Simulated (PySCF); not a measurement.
C₃H₆BN.
SMILES: `CC#CBN`

Computed, not measured: EOM-IP-CCSD/aug-cc-pVDZ in PySCF, restricted Hartree–Fock reference, 5 core orbitals frozen, non-relativistic, gas phase, PBE0-D3(BJ)/def2-SVP geometry.

Hartree–Fock orbital energies give these Koopmans values (eV): HOMO 9.95, HOMO-1 9.98, HOMO-2 12.17, HOMO-3 13.53, HOMO-4 15.93, HOMO-5 15.94, HOMO-6 16.16, HOMO-7 17.56.

Question: What vertical ionisation energies does EOM-IP-CCSD give?

Answer: 
```json
{"leading hole (HF orbital)": "HOMO-1", "Koopmans (eV)": "9.98", "EOM-IP-CCSD (eV)": "9.71", "change (eV)": "-0.27", "one-hole share": "0.96"}
{"leading hole (HF orbital)": "HOMO", "Koopmans (eV)": "9.95", "EOM-IP-CCSD (eV)": "9.78", "change (eV)": "-0.17", "one-hole share": "0.96"}
{"leading hole (HF orbital)": "HOMO-2", "Koopmans (eV)": "12.17", "EOM-IP-CCSD (eV)": "11.28", "change (eV)": "-0.89", "one-hole share": "0.94"}
{"leading hole (HF orbital)": "HOMO-3", "Koopmans (eV)": "13.53", "EOM-IP-CCSD (eV)": "12.44", "change (eV)": "-1.09", "one-hole share": "0.95"}
{"leading hole (HF orbital)": "HOMO-6", "Koopmans (eV)": "16.16", "EOM-IP-CCSD (eV)": "14.39", "change (eV)": "-1.77", "one-hole share": "0.94"}
{"leading hole (HF orbital)": "HOMO-5", "Koopmans (eV)": "15.94", "EOM-IP-CCSD (eV)": "14.89", "change (eV)": "-1.05", "one-hole share": "0.95"}
{"leading hole (HF orbital)": "HOMO-4", "Koopmans (eV)": "15.93", "EOM-IP-CCSD (eV)": "14.92", "change (eV)": "-1.01", "one-hole share": "0.95"}
{"leading hole (HF orbital)": "HOMO-7", "Koopmans (eV)": "17.56", "EOM-IP-CCSD (eV)": "15.77", "change (eV)": "-1.79", "one-hole share": "0.93"}
```

Question: Does the order of the lines follow the orbital energies?

Answer: No: the HOMO-1 hole (9.71 eV) falls below the HOMO hole (9.78 eV); the HOMO-6 hole (14.39 eV) falls below the HOMO-5 hole (14.89 eV); the HOMO-6 hole (14.39 eV) falls below the HOMO-4 hole (14.92 eV); the HOMO-5 hole (14.89 eV) falls below the HOMO-4 hole (14.92 eV). The corrections run from -1.79 to -0.17 eV, with a mean of -1.00 eV over the 8 lines; no line lies above its Koopmans value.

Question: At what kinetic energies would He I light (21.22 eV) eject these electrons?

Answer: 11.51 eV (HOMO-1), 11.44 eV (HOMO), 9.94 eV (HOMO-2), 8.78 eV (HOMO-3), 6.83 eV (HOMO-6), 6.33 eV (HOMO-5), 6.30 eV (HOMO-4), 5.45 eV (HOMO-7).

Question: What total energy has the lowest final state, and which wavelength reaches it?

Answer: E(CCSD) + ionisation energy = -196.96994 + 0.35696 = -196.61298 Eh, at the geometry of the initial state. The threshold wavelength is 1239.84 eV nm/9.71 eV = 127.7 nm.

Lines less than 0.15 eV apart could change places at a higher level. One root was sought for each valence orbital with −ε under 21 eV, eight at most, so deeper holes and satellites are missing; no vibrational structure.

Conformer computed: `[CH3:1][C:2]#[C:3][BH:4][NH2:5]`: H–N5–B4–C3 180°, H–N5–B4–C3 0°.

The PySCF run behind this (11 atoms in its input) took 6 min on one thread of Arm Neoverse V2, with a peak memory of 3 GiB. The host was shared with other jobs.
